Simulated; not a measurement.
One change: `[CH3][In]([NH2])[Cl]` becomes `[CH3][In]([NH2])[TeH]`.

PBE0-D4/def2-TZVP geometries, multiplicity 1. Each molecule was computed in one conformer, which needn't be the lowest.

Elements past krypton have def2 core potentials.  Spin–orbit coupling is left out; it splits and shifts lone-pair levels of the heavy atoms by tenths of an eV.

```
                                      property  `[CH3][In]([NH2])[Cl]`
         LUMO energy (ωB97M-V/def2-TZVPP) / eV                    0.60
          HOMO–LUMO gap (PBE0/def2-TZVPP) / eV                    6.40
size of the dipole moment (PBE/def2-TZVPP) / D                    3.54
             HOMO energy (PBE/def2-TZVPP) / eV                   -5.97
             LUMO energy (PBE/def2-TZVPP) / eV                   -1.73
         HOMO energy (ωB97M-V/def2-TZVPP) / eV                   -9.67
```

**Question.** Give the same properties after the change, and the shifts. (An estimate is asked.)

**Answer.** The calculation gave: 
```tsv
property	`[CH3][In]([NH2])[TeH]`	shift
LUMO energy (ωB97M-V/def2-TZVPP) / eV	0.70	0.10
HOMO–LUMO gap (PBE0/def2-TZVPP) / eV	5.52	-0.88
size of the dipole moment (PBE/def2-TZVPP) / D	1.86	-1.68
HOMO energy (PBE/def2-TZVPP) / eV	-5.28	0.69
LUMO energy (PBE/def2-TZVPP) / eV	-1.58	0.15
HOMO energy (ωB97M-V/def2-TZVPP) / eV	-8.39	1.28
```

With PBE0 the HOMO rises by 0.99 eV and the LUMO rises by 0.11 eV, so the gap narrows by about 0.88 eV. PBE moves the HOMO by 0.69 eV and ωB97M-V by 1.28 eV. Dipoles are sizes alone; their direction can turn.

Positive LUMOs are unbound, so they and the gaps depend on the basis.

Wall times of runs on species here (9 to 10 atoms): PBE0-D4/def2-TZVPP single point (2 runs), 2.7 to 9 s each on 2 to 4 threads; PBE0-D4/def2-TZVP vibrational analysis (2 runs), 2 to 2.3 min each on 2 to 4 threads, plus one NVIDIA H100 GPU for one of the runs. The processor was AMD EPYC 7R13 (where recorded). Some hosts and some GPUs were shared, and the program was a development build.
